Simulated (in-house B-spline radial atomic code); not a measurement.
Ionisation energies with and without relativity, with size and susceptibility from the Dirac run. Dirac energy differences include first-order Breit, QED and recoil terms. NIST's values go from ground level to ground level; the uncertainty of those that are theory runs from under 0.1 % in few-electron ions to several per cent in heavy many-electron ones. Computed with an all-electron radial atomic-structure program (B-spline basis): non-relativistic Hartree-Fock and Dirac-Hartree-Fock, averages of the configuration (point nuclei without relativity, finite nuclei with it).

For ions that NIST doesn't list, the configuration is carried over from the isoelectronic series.

```tsv
ion	configuration	configuration after	ionisation non-relativistic (eV)	ionisation Dirac Breit and QED (eV)	tabulated value (eV)	radius at density 0.001 (bohr)	diamagnetic susceptibility (10⁻⁶ cm³/mol)
P2+	[Ne] 3s2 3p1	[Ne] 3s2	29.43	29.42	30.20264	3.478	-11.138
Co2+	[Ar] 3d7	[Ar] 3d6	33.38	33.13	33.5	2.922	-12.388
Xe2+	[Kr] 4d10 5s2 5p4	[Kr] 4d10 5s2 5p3	30.67	30.84	31.05	3.886	-34.281
Lu2+	[Xe] 4f14 6s1	[Xe] 4f14	18.71	19.94	20.9594	4.128	-34.173
Tl2+	[Xe] 4f14 5d10 6s1	[Xe] 4f14 5d10	24.51	28.11	29.852	3.627	-34.868
Bi2+	[Xe] 4f14 5d10 6s2 6p1	[Xe] 4f14 5d10 6s2	22.59	23.09	25.57075	3.966	-39.587
Am2+	[Rn] 5f7	[Rn] 5f6	26.01	19.20	21.7	3.683	-44.258
Bk2+	[Rn] 5f9	[Rn] 5f8	28.55	20.97	21.6	3.595	-43.029
Mt2+	[Rn] 5f14 6d5 7s2	[Rn] 5f14 6d5 7s1	-	27.80	-	4.037	-50.598
Fl2+	[Rn] 5f14 6d10 7s2	[Rn] 5f14 6d10 7s1	23.68	33.60	-	3.719	-49.193
```

Cost: 39 timed runs behind this took 0.03 to 2.5 s of wall time each (median 0.82 s), on one thread (processor not recorded).
